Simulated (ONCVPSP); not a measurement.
# As (Z = 33): ONCV pseudisation with PBE, fully relativistic reference atom.

The input file (ONCVPSP 4.0.1):

```
# ATOM AND REFERENCE CONFIGURATION
# atsym  z   nc   nv     iexc    psfile
  As 33.00    5    3        4      upf
#
#   n    l    f
    1    0    2.00
    2    0    2.00
    2    1    6.00
    3    0    2.00
    3    1    6.00
    3    2   10.00
    4    0    2.00
    4    1    1.00
#
# PSEUDOPOTENTIAL AND OPTIMIZATION
# lmax
    3
#
#   l,   rc,      ep,       ncon, nbas, qcut
    0    1.20    0.00    4    8    4.60
    1    1.45    0.00    4    8    5.60
    2    0.95    0.00    4    9   15.30
    3    1.10    0.47    4    7   10.50
#
# LOCAL POTENTIAL
# lloc, lpopt,  rc(5),   dvloc0
    4    5    0.80    0.00
#
# VANDERBILT-KLEINMAN-BYLANDER PROJECTORs
# l, nproj, debl
    0    2    1.90
    1    1    0.40
    2    2    3.90
    3    2    3.40
#
# MODEL CORE CHARGE
# icmod, fcfact, rcfact
    3    1.75    1.20
#
# LOG DERIVATIVE ANALYSIS
# epsh1, epsh2, depsh
   -4.00    5.00    0.02
#
# OUTPUT GRID
# rlmax, drl
    6.00    0.01
#
# TEST CONFIGURATIONS
# ncnf
    4
# nvcnf
#   n    l    f
    3
    3    2   10.00
    4    0    2.00
    4    1    3.00
#
    3
    3    2   10.00
    4    0    2.00
    4    1    2.00
#
    3
    3    2   10.00
    4    0    2.00
    4    1    0.00
#
    3
    3    2   10.00
    4    0    1.00
    4    1    3.00
#
```

Command:

```bash
oncvpspr.x < As.dat > As.out
```

Resulting log (shortened: citation, most of the input echo, consistency checks and plot data are left out):

```
ONCVPSP  (Optimized Norm-Conservinng Vanderbilt PSeudopotential)
relativistic version 4.0.1

#   n    l    f        energy (Ha)
    1    0    2.00    -4.3134652D+02
    2    0    2.00    -5.5402406D+01
    2    1    6.00    -4.8238270D+01    -4.9582089D+01
    3    0    2.00    -7.7759565D+00
    3    1    6.00    -5.6356220D+00    -5.8202848D+00
    3    2   10.00    -2.2648980D+00    -2.2917724D+00
    4    0    2.00    -1.2289960D+00
    4    1    1.00    -8.2819568D-01    -8.4293896D-01

Reference configufation results
  iterations    20
  all-electron total energy (Ha)   -2.25993301D+03

Begin loop to  construct optimized pseudo wave functions
and semi-local pseudopoentials for all angular momenta

   Wellstate for l =  0  n =  6 kap= -1
     eigenvalue =   0.6710
     asymptotic potential =   1.1710
     half-point radius =  4.1856

Calculating optimized projector #   1

 for l=   0

    Fraction of norm inside rc  0.146212
    Optimizing pswf for qcut=   4.60 a_B^-1,  ecut=  10.56 Ha

optimize: ERROR ps0norm > uunorm, code will stop
```

The run stopped because the continuity conditions at rc already need more norm inside rc than the all-electron wave has, so norm conservation cannot be met.

The run took about 0.3 s on one core of a shared server CPU.
